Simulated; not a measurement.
Calculated with an electronic-structure code (gas phase, PBE0-D4/def2-TZVP geometries, no zero-point term in ΔE). CBS: MP2 limit from def2 TZ/QZ plus the TZ coupled-cluster correction, frozen cores. This one scheme is used for every species. Functionals use def2-TZVPP. One conformer a species, not always the lowest. Close contacts that the SMILES don't draw, and that count in the energies: S···B 2.11 Å in `BCS[SiH](F)Cl`.

Consider the formal exchange of groups at a B–C bond: `BCS[SiH](F)Cl` + `C1=CC1` → `BC1=CC1` + `CS[SiH](F)Cl`.

`BCS[SiH](F)Cl`:

Cartesian coordinates in Å:
```
B -1.242 -0.781 0.067
C -0.204 -0.921 1.208
S 0.817 -0.986 -0.343
Si 0.916 1.068 -0.937
F 2.381 1.246 -1.524
Cl 0.706 2.327 0.642
H -1.818 -1.733 -0.365
H -1.569 0.328 -0.266
H 0.098 -0.085 1.829
H -0.058 -1.882 1.695
H -0.028 1.419 -2.005
```

`C1=CC1`:

Z-matrix (Å, degrees):
```
C
C 1 1.498
C 1 1.498 2 50.9
H 1 1.090 2 119.6 3 105.7
H 1 1.090 2 119.6 3 -105.7
H 2 1.076 1 145.6 3 -180.0
H 3 1.076 1 145.6 2 180.0
```

`BC1=CC1`:

Cartesian coordinates in Å:
```
B 0.980 0.399 0.741
C -0.443 -0.006 0.863
C -1.372 -0.398 0.070
C -0.137 -0.149 -0.740
H 1.831 -0.417 0.934
H 1.243 1.561 0.646
H -2.390 -0.717 -0.043
H 0.405 -1.016 -1.107
H -0.118 0.742 -1.363
```

`CS[SiH](F)Cl`:

Cartesian coordinates in Å:
```
C 0.891 0.930 -0.836
S 1.162 -0.020 0.691
Si -0.697 -0.968 0.885
F -0.967 -1.981 -0.312
Cl -2.246 0.363 0.820
H 1.806 1.495 -1.008
H 0.715 0.267 -1.681
H 0.058 1.622 -0.716
H -0.720 -1.709 2.158
```

```json
{"level": "LDA (SPW92)", "ΔE (eV)": "-0.29"}
{"level": "revPBE-D4", "ΔE (eV)": "-0.34"}
{"level": "BHLYP-D4", "ΔE (eV)": "-0.37"}
{"level": "r2SCAN", "ΔE (eV)": "-0.41"}
```

(1) What does CCSD(T)/CBS give? (Best estimate.)

(2) What do rigid-rotor, harmonic-oscillator terms from PBE0-D4/def2-TZVP frequencies (298.15 K, 1 bar) make of the CCSD(T)/CBS value? (Best estimate.)

Largest T1 diagnostic among the species: 0.012.

Results:

(1) The program gave: -0.36 eV. The listed levels differ from it by 0.07, 0.02, -0.01, -0.05 eV.

(2) Computed: ΔZPE = +0.01 eV, ΔH = -0.34 eV, ΔS = 21 J/(mol·K), ΔG = -0.41 eV.

Leaving LDA and LC-ωPBE aside and taking each functional with its dispersion term where it has one, the values, not all of them listed here, spread over 0.10 eV, from B97M-V to PBE0-D4. LDA lies +0.09 eV from PBE without D4. The D4 term adds +0.06 eV with B3LYP and +0.03 eV with PBE0; it sums over pairs of atoms, weighted by their polarisabilities, and B3LYP, whose exchange is more repulsive, gets the larger term.

B3LYP here is the variant with VWN-RPA as its local correlation; programs differ in this.

CCSD(T)/CBS has its own doubt, a few kJ/mol and more with outer-core shells, so smaller differences from it don't rank the levels.

Wall-clock times of runs on species here (7 to 11 atoms): revPBE-D4/def2-TZVPP single point (4 runs), 0.3 to 3.4 s each; LC-wPBE/def2-TZVPP single point (4 runs), 0.35 to 4.3 s each; PBE0-D4/def2-TZVPP single point (4 runs), 0.3 to 6 s each; B97M-V/def2-TZVPP single point (4 runs), 0.8 to 16 s each; PBE0-D4/def2-TZVP relaxation (4 runs), 1.4 to 48 s each; PBE0-D4/def2-TZVP vibrational analysis (4 runs), 9.5 s to 4.2 min each. They ran on 2 to 4 threads of various AMD EPYC, Arm Neoverse and Intel Xeon processors. The hosts were shared, and the program was a development build.
